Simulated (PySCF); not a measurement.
Species: C₅H₁₂Si.
Geometry (PBE0-D3(BJ)/def2-SVP, Å), atoms numbered from 1 in this order:
```
atom  x, y, z in Å
C1    -3.5159   -0.3236    0.8840
C2    -2.5667   -0.6394    0.0020
C3    -1.4508    0.2582   -0.4285
C4    -0.0655   -0.3219   -0.1386
C5     1.0744    0.5831   -0.5996
Si6    2.7975   -0.0793   -0.2128
H7    -3.5449    0.6600    1.3649
H8    -4.3018   -1.0324    1.1575
H9    -2.5782   -1.6403   -0.4504
H10   -1.5514    1.2408    0.0633
H11   -1.5314    0.4455   -1.5156
H12    0.0184   -0.5170    0.9447
H13    0.0217   -1.3092   -0.6266
H14    1.0101    0.7560   -1.6886
H15    0.9835    1.5799   -0.1321
H16    3.0142   -1.4018   -0.8799
H17    2.9666   -0.2685    1.2623
H18    3.8474    0.8719   -0.6931
```

The calculation used core-valence-separated Tamm–Dancoff BHandHLYP/aug-pcX-1 (pcseg-1 on H, def2-SVPD on Si) in PySCF, non-relativistic, gas phase, PBE0-D3(BJ)/def2-SVP geometry. The energies are unshifted.

The lowest roots of each edge with f over 0.003 (five at most, numbered afresh; weaker and dark ones are left out), with transition dipoles (au) in the frame of the coordinates:

```json
{"root": "1", "edge": "C", "E (eV)": "282.64", "μx": "-0.0509", "μy": "0.0310", "μz": "-0.0663"}
{"root": "2", "edge": "C", "E (eV)": "282.68", "μx": "-0.0565", "μy": "0.0340", "μz": "-0.0733"}
{"root": "3", "edge": "C", "E (eV)": "285.27", "μx": "-0.0162", "μy": "-0.0315", "μz": "0.0188"}
{"root": "4", "edge": "C", "E (eV)": "285.59", "μx": "-0.0114", "μy": "0.0271", "μz": "-0.0252"}
{"root": "5", "edge": "C", "E (eV)": "285.63", "μx": "-0.0282", "μy": "0.0029", "μz": "0.0231"}
```

Problem. What are the oscillator strengths?

Solution. f = (2/3) ΔE |μ|², with ΔE in hartree (27.2114 eV):

```tsv
root	ΔE (Eh)	|μ|² (au)	f	core hole on
1	10.3867	0.007947	0.055	C1
2	10.3884	0.009721	0.067	C2
3	10.4836	0.001608	0.011	C5
4	10.4953	0.001499	0.010	C3
5	10.4966	0.001337	0.009	C1
```

Problem. Molecules are fixed in this frame and the field points along (1, 1, 0)/√2. What effective strengths 3 f cos²θ do the roots have (θ between field and μ)?

Solution. root 1 (C1): 0.004, root 2 (C2): 0.005, root 3 (C5): 0.024, root 4 (C3): 0.003, root 5 (C1): 0.007. Root 3 is the strongest. Averaged over all orientations cos²θ is 1/3, which gives f back.

One conformer stands for the species.

The PySCF run behind this (18 atoms in its input) needed 23 s of wall time on one thread of Intel Xeon Platinum 8488C, with a peak memory of 0.99 GiB. The host was shared with other jobs.
